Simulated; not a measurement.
All-electron atom: Po54+ in [Ar] 3d10 4s2 (the NIST ground configuration).

Method: Dirac Kohn-Sham, Slater X-alpha with alpha = 0.592, spin-unpolarised, spherical densities, point nucleus; computed with a radial shooting solver on a logarithmic mesh with Libxc functionals.

Energy parts (eV):
part                   energy
total              -541946.44
kinetic             646159.09
electron-nucleus  -1275300.21
Hartree              93755.05
exchange             -6560.38

Orbitals (lengths in bohr, moments of r in powers of bohr; r(90%) holds 90 % of the orbital's charge):
orbital  occ.  eigenvalue (eV)  r(90%)
1s1/2       2        -96024.62  0.0285
2s1/2       2        -19770.29   0.102
2p1/2       2        -19134.10  0.0886
2p3/2       4        -16673.98   0.101
3s1/2       2        -6925.898   0.243
3p1/2       2        -6647.305   0.234
3p3/2       4        -6070.002   0.255
3d3/2       4        -5629.715   0.228
3d5/2       6        -5505.698   0.234
4s1/2       2        -3422.379   0.462

The highest occupied level is 4s1/2 at -3422.4 eV. The density falls to 0.001 e/bohr^3 at r = 0.79 bohr. For comparison, the ionisation energy in NIST's Atomic Spectra Database is 3450 eV (theoretical). In exact Kohn-Sham theory the highest level is minus the ionisation energy; the functional's error, spin-orbit coupling or QED terms that a run lacks, the filling of open shells and the uncertainty of a tabulated value can all part the two. Summed over all electrons, <r^2> = 0.7953 bohr^2, which gives a Langevin (diamagnetic) susceptibility term of -0.63 x 10^-6 cm^3/mol.

Run time: the run behind this took 0.06 s on one thread (processor not recorded).
